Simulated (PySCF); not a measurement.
# Structure from 2D NMR

Compound of formula C$_{5}$H$_{11}$ClOSi$_{2}$. Correlations simulated from computed shifts and the bond graph:

HSQC (one-bond C–H):
| δH | δC |
| --- | --- |
| 2.89 | 34.5 |
| 1.30 | 16.5 |

COSY cross peaks (H two or three bonds apart, from the bond graph; peaks can be absent where the dihedral angle is near 90°):
| δH | δH |
| --- | --- |
| 2.89 | 1.30 |

HMBC (two and three bonds, from the bond graph):
| δH | δC |
| --- | --- |
| 4.46 | 181.0, 166.2 |
| 4.39 | 181.0, 166.2 |
| 2.89 | 181.0, 181.0, 166.2, 16.5 |
| 1.30 | 166.2, 34.5 |

Carbons without hydrogens: δ 181.0, 181.0, 166.2.

Level of theory: GIAO PBE0/pcSseg-1 shieldings, GFN2-xTB geometry, in PySCF 2.14.0 with density-fitted response routines (gas phase, non-relativistic, one averaged value for each set of equivalent atoms, one computed conformer).

References, each an isolated molecule treated in the same way: $^{1}$H (σ = 31.72 ppm) and $^{13}$C (σ = 186.93 ppm) vs TMS.

Exchangeable hydrogens are left out of these lists.

Question: Work out the connectivity.

Answer: SMILES CCC(C(=O)Cl)=C([SiH3])[SiH3].

Structure with atom numbers: `[CH3:1][CH2:2][C:3]([C:4](=[O:5])[Cl:6])=[C:7]([SiH3:8])[SiH3:9]`. Hydrogens are named by the atom that carries them.

δC 181.0 is C7, a β carbon of a C=C–C=O unit. δC 181.0 is C4, a carbonyl carbon. δC 166.2 is C3, an α carbon of a C=C–C=O unit. δC 34.5 is C2, an allylic sp3 CH2 (δH 2.89). δC 16.5 is C1, a methyl carbon (δH 1.30). HMBC from δH 4.46 reaches the proton-free carbons C7, C3. HMBC from δH 4.39 reaches the proton-free carbons C7, C3. HMBC from δH 2.89 reaches the proton-free carbons C7, C4, C3. HMBC from δH 1.30 reaches the proton-free carbon C3. COSY links 2.89–1.30.

This is the structure that produced the data.

Carbons that carry Cl, above all several Cl atoms, come out too deshielded, partly because spin–orbit coupling is missing. Shifts are as computed. Against solution values, carbons near 30 ppm lie about +3 ppm off and those near 130 ppm about +5 ppm; carbons on Cl a further +6 ppm. Of 1211 compounds with measured shifts, 218 miss one by over three times the rms of a fit or turn the order of signals round; such compounds aren't used in these exercises.

Cost: the PBE0/pcSseg-1 NMR shielding run behind this (20 atoms in its input) needed 66 s of wall time on one thread of Arm Neoverse V1, with a peak memory of 1 GiB. The host was shared with other jobs, which can slow a run.
